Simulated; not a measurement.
Reactions of C$_{2}$H$_{7}$BGaN (`CBN=[CH][GaH2]`).

Calculated with an electronic-structure code (gas phase, PBE0-D4/def2-TZVP geometries, no zero-point term in ΔE). CCSD(T)/CBS is the MP2 limit (def2-TZVPP, def2-QZVPP) plus CCSD(T) − MP2 in def2-TZVPP, frozen cores. This one scheme is used for every species. Double bonds are as drawn, so ΔE can hold a change between cis and trans. DFT in def2-TZVPP. For Br, Ga outer-core shells are correlated without core-valence functions, which leaves a few kJ/mol of doubt a bond. Scalar relativity is left out up to krypton. One conformer a species, not always the lowest. Close contacts that the SMILES don't draw, and that count in the energies: H···Ga 2.00 Å in `CB/N=[CH]\[GaH2]`; Ga···N 2.25 Å in `F[SiH2]/N=[CH]/[GaH2]`; Ga···O 2.22 Å in `CO[CH2][AlH][GaH2]`; Ga···S 2.62 Å in `S[CH2][GaH2]`.

```csv
reaction,MP2/CBS(def2) (kJ/mol),ωB97X-V (kJ/mol),CCSD(T)/CBS(def2) (kJ/mol)
`CB/N=[CH]\[GaH2]` + `BO` → `B[O][GaH2]` + `C=NBC`,-117,-121,-115
`CB/N=[CH]\[GaH2]` + `CCN` → `CC[NH][GaH2]` + `C=NBC`,-121,-114,-117
`CB/N=[CH]\[GaH2]` + SiH₄ → `[SiH3][GaH2]` + `C=NBC`,-64,-71,-69
`CB/N=[CH]\[GaH2]` + HBr → `[GaH2][Br]` + `C=NBC`,-199,-199,-195
`CB/N=[CH]\[GaH2]` + `O[SiH](Cl)[SiH2]F` → `CB[SiH](O)Cl` + `F[SiH2]/N=[CH]/[GaH2]`,13,20,16
`CB/N=[CH]\[GaH2]` + `F[SiH2][AlH2]` → `C[BH][AlH2]` + `F[SiH2]/N=[CH]/[GaH2]`,35,42,38
`CB/N=[CH]\[GaH2]` + `B[SiH2]F` → `BBC` + `F[SiH2]/N=[CH]/[GaH2]`,-7,-2,-3
`CB/N=[CH]\[GaH2]` + `CO[CH2][AlH2]` → `CO[CH2][AlH][GaH2]` + `C=NBC`,-100,-101,-104
`CB/N=[CH]\[GaH2]` + CH₃SH → `S[CH2][GaH2]` + `C=NBC`,-64,-54,-60
```

Largest T1 diagnostic: 0.016, for `B[O][GaH2]`.

Wall-clock times of runs on species here (2 to 13 atoms): PBE0-D4/def2-TZVPP single point (21 runs), 0.35 to 6 s each on 2 to 4 threads, plus one NVIDIA H100 GPU for one of the runs; PBE0-D4/def2-TZVP vibrational analysis (19 runs), 3.5 s to 5.7 min each on 2 to 4 threads, plus one NVIDIA H100 GPU for one of the runs. They ran on various AMD EPYC, Arm Neoverse and Intel Xeon processors (where recorded). Some hosts and some GPUs were shared, so the times are rough. The program was a development build.
